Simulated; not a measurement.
`OCC[SiH2]O` + `COC(O)C=O` → `O=CC(O)[SiH2]O` + `COCCO`  (formal exchange of groups at the Si–C bond)

Program: an electronic-structure code. Geometries: PBE0-D4/def2-TZVP. ΔE: electronic, gas phase. CCSD(T)/CBS adds triple-zeta CCSD(T) − MP2 to the extrapolated MP2 energy (def2 sets, frozen cores). Functionals use def2-TZVPP. B3LYP here is the variant with VWN-RPA as its local correlation; programs differ in this. One conformer a species, not always the lowest.

```json
{"species": "`OCC[SiH2]O`", "B3LYP energy (Eh)": "-521.14981"}
{"species": "`COC(O)C=O`", "B3LYP energy (Eh)": "-343.72071"}
{"species": "`O=CC(O)[SiH2]O`", "B3LYP energy (Eh)": "-595.18292"}
{"species": "`COCCO`", "B3LYP energy (Eh)": "-269.67842"}
```

Problem. Work out ΔE.

Solution. ΔE = (-595.18292) + (-269.67842) − (-521.14981) − (-343.72071) = 0.00918 Eh = +5.8 kcal/mol. CCSD(T)/CBS gives +7.7 kcal/mol.

Largest T1 diagnostic among the species: 0.014.

From PBE to PBE0 (25 % exact exchange), in def2-TZVPP and without D4, ΔE moves by +1.5 kcal/mol.

Wall times of runs on species here: CCSD(T)/def2-TZVPP single point (4 runs), 14 s to 5.2 min each. They ran on 2 to 4 threads of various AMD EPYC and Arm Neoverse processors, plus one NVIDIA H100 GPU for one of the runs. Shared hosts and GPUs; development build.
